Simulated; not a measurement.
Reactions of Cl3In (`[Cl][In]([Cl])[Cl]`).

Program: an electronic-structure code. Geometries: PBE0-D4/def2-TZVP. ΔE: electronic, gas phase. CCSD(T)/CBS is the MP2 limit (def2-TZVPP, def2-QZVPP) plus CCSD(T) − MP2 in def2-TZVPP, frozen cores. This one scheme is used for every species. Functionals use def2-TZVPP. B3LYP here is the variant with VWN-RPA as its local correlation; programs differ in this. Elements past krypton have def2 core potentials. For Ga, I, In, Se outer-core shells are correlated without core-valence functions, which leaves a few kJ/mol of doubt a bond. Scalar relativity is left out up to krypton. One conformer a species, not always the lowest.

```json
{"reaction": "`[Cl][In]([Cl])[Cl]` + `[CH3][Zn][N](C)C` → `[CH3][In]([Cl])[Cl]` + `C[N](C)[Zn][Cl]`", "CCSD(T)/CBS(def2) (kJ/mol)": "?"}
{"reaction": "`[Cl][In]([Cl])[Cl]` + `N=C=O` → `O=C=[N][In]([Cl])[Cl]` + HCl", "CCSD(T)/CBS(def2) (kJ/mol)": "?"}
{"reaction": "`[Cl][In]([Cl])[Cl]` + `ClB(Cl)I` → `[Cl][In]([Cl])[I]` + boron trichloride", "CCSD(T)/CBS(def2) (kJ/mol)": "-59"}
{"reaction": "`[Cl][In]([Cl])[Cl]` + `CNC(C)=O` → `C[NH][In]([Cl])[Cl]` + `CC(=O)Cl`", "CCSD(T)/CBS(def2) (kJ/mol)": "148"}
{"reaction": "`[Cl][In]([Cl])[Cl]` + `C=CCCl` → `C=[CH][In]([Cl])[Cl]` + `ClCCl`", "CCSD(T)/CBS(def2) (kJ/mol)": "152"}
{"reaction": "`[Cl][In]([Cl])[Cl]` + `C[O][Ga]([OH])[OH]` → `C[O][In]([Cl])[Cl]` + `[OH][Ga]([OH])[Cl]`", "CCSD(T)/CBS(def2) (kJ/mol)": "22"}
{"reaction": "`[Cl][In]([Cl])[Cl]` + `C=CC(F)F` → `C=[CH][In]([Cl])[Cl]` + `FC(F)Cl`", "CCSD(T)/CBS(def2) (kJ/mol)": "144"}
{"reaction": "`[Cl][In]([Cl])[Cl]` + `CN([SiH3])[SiH3]` → `[SiH3][N]([SiH3])[In]([Cl])[Cl]` + `CCl`", "CCSD(T)/CBS(def2) (kJ/mol)": "55"}
{"reaction": "`[Cl][In]([Cl])[Cl]` + `NB(O)[SeH]` → `[Cl][In]([Cl])[SeH]` + `NB(O)Cl`", "CCSD(T)/CBS(def2) (kJ/mol)": "?"}
{"reaction": "`[Cl][In]([Cl])[Cl]` + H–F → `[F][In]([Cl])[Cl]` + HCl", "CCSD(T)/CBS(def2) (kJ/mol)": "63"}
```

Question: Fill in the missing values. (Best estimate.)

Answer: the program gave: `[Cl][In]([Cl])[Cl]` + `[CH3][Zn][N](C)C` → `[CH3][In]([Cl])[Cl]` + `C[N](C)[Zn][Cl]`: -43.8 kJ/mol; `[Cl][In]([Cl])[Cl]` + `N=C=O` → `O=C=[N][In]([Cl])[Cl]` + HCl: +49.5 kJ/mol; `[Cl][In]([Cl])[Cl]` + `NB(O)[SeH]` → `[Cl][In]([Cl])[SeH]` + `NB(O)Cl`: -54.6 kJ/mol.

Largest T1 diagnostic: 0.018, for `N=C=O`.

Wall-clock times of runs on species here (2 to 14 atoms): PBE0-D4/def2-TZVPP single point (29 runs), 0.15 to 7.5 s each on 2 to 8 threads, plus one NVIDIA H100 GPU for one of the runs; PBE0-D4/def2-TZVP relaxation (29 runs), 0.65 to 76 s each on 2 to 8 threads, plus one NVIDIA H100 GPU for 3 of the runs; CCSD(T)/def2-QZVPP single point (6 runs), 0.75 to 50 s each on 2 to 4 threads; PBE0-D4/def2-TZVP vibrational analysis (26 runs), 1.2 s to 3.8 min each on 2 to 8 threads, plus one NVIDIA H100 GPU for 2 of the runs. They ran on various AMD EPYC, Arm Neoverse and Intel Xeon processors (where recorded). Some hosts and some GPUs were shared, so the times are rough. The program was a development build.
